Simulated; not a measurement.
Cartesian coordinates (Å):
```xyz
8

N      1.5530    -0.1310     0.0621
Al    -0.0609     0.5972     0.0646
N     -1.4965    -0.4223    -0.1217
H      1.7699    -1.1102    -0.0377
H      2.4055     0.3969     0.1638
H     -0.2202     2.1589     0.2329
H     -1.5113    -1.4236    -0.2357
H     -2.4393    -0.0660    -0.1281
```
Charge +1, spin multiplicity 2.

Method: frozen-core CCSD(T)/cc-pVTZ // r2SCAN-D4/def2-TZVP. The geometry is that of the parent before the electron was removed. The Hartree–Fock reference is unrestricted and spin-contaminated (⟨S²⟩ = 0.92, well above the value for a pure doublet); all energies and the T1 diagnostic rest on it. Warnings of the run: other_roots.

| Quantity | Value |
|---|---|
| HF energy | -353.54382 Ha |
| MP2 correlation energy | -0.47356 Ha |

### Question
Estimate the CCSD correlation energy, the (T) correction, the total energy and the T1 diagnostic.

### Answer

```yaml
CCSD correlation energy: -0.51219 Ha
"(T) correction": -0.01978 Ha
CCSD(T) total energy: -354.07579 Ha
T1 diagnostic: 0.031
```
